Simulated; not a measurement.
`O[CH2][Zn][SH]` + H–F → `O[CH2][Zn][F]` + H₂S  (ligand exchange at a Zn–S bond)

Computed with an electronic-structure code on PBE0-D4/def2-TZVP structures; ΔE is electronic, products minus reactants. CCSD(T)/CBS is the MP2 limit (def2-TZVPP, def2-QZVPP) plus CCSD(T) − MP2 in def2-TZVPP, frozen cores. This one scheme is used for every species. Functionals use def2-TZVPP. B3LYP here is the variant with VWN-RPA as its local correlation; programs differ in this. Scalar relativity is left out up to krypton. One conformer a species, not always the lowest.

```csv
level,ΔE (kcal/mol),difference from CCSD(T)/CBS
PBE-D4,2.8,-0.9
r2SCAN-D4,2.2,-1.5
PBE0-D4,4.5,0.8
B3LYP-D4,1.6,-2.1
ωB97X-V,1.5,-2.2
ωB97M-V,2.6,-1.1
B2PLYP,1.6,-2.1
PBE,2.2,-1.5
r2SCAN,2.0,-1.7
PBE0,4.0,0.3
B3LYP,0.6,-3.1
HF/def2-TZVPP,1.7,-2.0
MP2/def2-TZVPP,4.4,0.7
SCS-MP2/def2-TZVPP,2.5,-1.2
CCSD/def2-TZVPP,2.8,-0.9
CCSD(T)/def2-TZVPP,3.3,-0.4
HF/def2-QZVPP,0.6,-3.1
MP2/def2-QZVPP,4.2,0.5
SCS-MP2/def2-QZVPP,2.4,-1.3
HF/CBS(def2),0.5,-3.2
MP2/CBS(def2),4.8,1.1
CCSD/CBS(def2),3.2,-0.5
CCSD(T)/CBS,3.7,0
```

Largest T1 diagnostic among the species: 0.016.

In def2-TZVPP, CCSD(T) changes the Hartree–Fock value by +1.5 kcal/mol (the triples alone add +0.5 kcal/mol) and MP2 by +2.6 kcal/mol. The D4 term adds +1.0 kcal/mol with B3LYP and +0.6 kcal/mol with PBE0; it sums over pairs of atoms, weighted by their polarisabilities, and B3LYP, whose exchange is more repulsive, gets the larger term. From PBE to PBE0 (25 % exact exchange), in def2-TZVPP and without D4, ΔE moves by +1.8 kcal/mol.

Wall times of runs on species here (2 to 8 atoms): CCSD(T)/def2-TZVPP single point (2 runs), 0.25 to 0.3 s each on 2 threads; PBE0-D4/def2-TZVPP single point (4 runs), 0.15 to 3 s each on 2 to 4 threads; PBE0-D4/def2-TZVP vibrational analysis (3 runs), 1.2 to 55 s each on 2 to 4 threads; PBE0-D4/def2-TZVP relaxation (4 runs), 0.6 to 44 s each on 2 to 4 threads. They ran on Arm Neoverse V1 or Arm Neoverse V2 (where recorded). Some hosts were shared, so the times are rough. The program was a development build.
